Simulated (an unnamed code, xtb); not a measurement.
One start relaxed at several levels (xtb for GFN2-xTB, else the unnamed code in def2-TZVP with def2 ECPs; correlated levels with the program's default frozen cores; the unnamed code runs restricted): In2H6, start arrangement: direct bond, ends eclipsed.

```xyz
8

In    -0.4388    -0.9302    -0.9791
In     0.4388     0.9302     0.9791
H     -0.7075    -0.1218    -2.4849
H     -1.9157    -1.6732    -0.4695
H      0.7582    -2.1583    -1.2069
H      0.5359     2.5138     0.2893
H     -0.6724     0.9624     2.3047
H      2.0015     0.4773     1.5672
```
Charge 0, spin multiplicity 1.

MP2 started from a stationary point reached with B3LYP (VWN5)-D3(BJ)/def2-TZVP with def2 ECPs. The start has about D3h symmetry, which a relaxation tends to keep; saddle points are then followed down their imaginary modes, and whether a run stops on one can hang on numerical noise. Bonds are judged by distance (1.2 times the sum of covalent radii, 1.32 for bridging hydrogen, 1.5 where pieces are held stiffly; atoms across a flat four-ring of two O, N, S or halogen bridges, and doubly bridged s-block atoms, are not joined).

```json
[
 {"level": "GFN2-xTB", "first stationary point": "saddle of order 3, 187i, 187i, 102i cm⁻¹", "lowering from it (kcal/mol)": "5.6", "final structure": "network as at the start; three-dimensional, 7 bonds (2 In with 4 neighbours)", "point group": "C2", "In–H bonds (Å)": "1.709 to 1.797", "lowest mode (cm⁻¹)": "106", "rough cost (core-s, shared machine)": "-"},
 {"level": "B3LYP (VWN5)-D3(BJ)", "first stationary point": "saddle of order 1 or more (40i, 40i, 19i, 18i cm⁻¹; values under 40i may be noise)", "lowering from it (kcal/mol)": "0.0", "final structure": "separated H3In + H3In (closest contact H···H 8.1 Å)", "point group": "D3h", "In–H bonds (Å)": "1.731", "lowest mode (cm⁻¹)": "-", "rough cost (core-s, shared machine)": "80"},
 {"level": "MP2", "first stationary point": "no bound minimum reached, the pieces drift apart (imaginary modes left, in cm⁻¹: 18i, 18i, 10i, 10i; the symmetry of the start may hold them in an orientation that does not bind)", "lowering from it (kcal/mol)": "0.0", "final structure": "separated H3In + H3In (closest contact H···H 11.5 Å), [InH3].[InH3]", "point group": "D3h", "In–H bonds (Å)": "1.707", "lowest mode (cm⁻¹)": "-", "rough cost (core-s, shared machine)": "200 (from a pre-relaxed start)"}
]
```

Spin–orbit coupling is left out, which matters for heavy atoms.
B3LYP (VWN5)-D3(BJ): Another start of this set ends 22.9 kcal/mol lower at this level (three-dimensional, 9 bonds (2 H with 2 neighbours, 2 In with 5 neighbours); D2h).
MP2: Another start of this set ends 26.3 kcal/mol lower at this level (three-dimensional, 9 bonds (2 H with 2 neighbours, 2 In with 5 neighbours); D2h).
MP2: Distances between the pieces and their soft modes are only loosely converged.
